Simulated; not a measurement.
Species: Fr23+. Configuration: [Kr] 4d10 4f14 5s2 5p2.

Calculated with a radial shooting solver on a logarithmic mesh with Libxc functionals: scalar-relativistic Kohn-Sham, PBEsol, spin-polarised, spherical densities, finite nucleus; open shells are filled with parallel spins first (spin-orbit coupling, left out, can overturn this in heavy ions); Fermi nuclear charge, rms radius 5.6951 fm.

Energy parts (eV):
| part | energy |
|---|---|
| total | -653993.70 |
| kinetic | 752977.34 |
| electron-nucleus | -1605976.55 |
| Hartree | 209894.70 |
| exchange-correlation | -10889.19 |

Orbitals (lengths in bohr, moments of r in powers of bohr; <r^-3> diverges for s and p1/2):
| orbital | occ. | eigenvalue (eV) | <r^2> | <r^-3> | <r^4> | <1/r> |
|---|---|---|---|---|---|---|
| 1s up | 1 | -101856.6 | 0.0003058 | - | 2.627e-07 | 111.3 |
| 1s down | 1 | -101856.0 | 0.0003058 | - | 2.627e-07 | 111.3 |
| 2s up | 1 | -19103.83 | 0.004600 | - | 0.00003690 | 26.20 |
| 2s down | 1 | -19103.52 | 0.004600 | - | 0.00003690 | 26.20 |
| 2p up | 3 | -16248.56 | 0.004004 | 37600 | 0.00003191 | 22.51 |
| 2p down | 3 | -16248.11 | 0.004004 | 37590 | 0.00003191 | 22.51 |
| 3s up | 1 | -5130.835 | 0.02945 | - | 0.001306 | 9.704 |
| 3s down | 1 | -5130.479 | 0.02945 | - | 0.001306 | 9.704 |
| 3p up | 3 | -4325.265 | 0.03096 | 8940 | 0.001499 | 8.648 |
| 3p down | 3 | -4324.868 | 0.03096 | 8940 | 0.001499 | 8.648 |
| 3d up | 5 | -3565.187 | 0.02566 | 1043 | 0.001149 | 8.076 |
| 3d down | 5 | -3564.801 | 0.02566 | 1043 | 0.001149 | 8.076 |
| 4s up | 1 | -1651.178 | 0.1370 | - | 0.02681 | 4.232 |
| 4s down | 1 | -1650.536 | 0.1369 | - | 0.02677 | 4.232 |
| 4p up | 3 | -1385.571 | 0.1572 | 2309 | 0.03597 | 3.777 |
| 4p down | 3 | -1384.853 | 0.1570 | 2311 | 0.03585 | 3.779 |
| 4d up | 5 | -1097.807 | 0.1713 | 244.3 | 0.04494 | 3.423 |
| 4d down | 5 | -1096.953 | 0.1709 | 244.7 | 0.04464 | 3.426 |
| 4f up | 7 | -785.5841 | 0.1723 | 53.85 | 0.05196 | 3.092 |
| 4f down | 7 | -784.5946 | 0.1714 | 54.03 | 0.05124 | 3.097 |
| 5s up | 1 | -722.9240 | 0.5367 | - | 0.3914 | 2.016 |
| 5s down | 1 | -718.2177 | 0.5351 | - | 0.3900 | 2.023 |
| 5p up | 2 | -631.3193 | 0.6320 | 660.3 | 0.5453 | 1.820 |
| 5p down | 0 | -626.2898 | 0.6318 | 663.3 | 0.5462 | 1.823 |

The highest occupied level is 5p up at -631.32 eV. Spin moment in Bohr magnetons: 2. The density falls to 0.001 e/bohr^3 at r = 1.59 bohr. The spin density at the nucleus is -47.15 e/bohr^3 (1s -14.09, 2s 3.85, 3s 4.57, 4s -0.36, 5s -41.11). Summed over all electrons, <r^2> = 8.205 bohr^2, which gives a Langevin (diamagnetic) susceptibility term of -6.5 x 10^-6 cm^3/mol. For comparison, the ionisation energy in NIST's Atomic Spectra Database is 690 eV (theoretical). In exact Kohn-Sham theory the highest level is minus the ionisation energy, but local and semilocal functionals leave it too shallow, through self-interaction and a potential that decays too fast; potentials with the right tail come closer.

The run behind this took 0.26 s of wall time on one thread (processor not recorded).
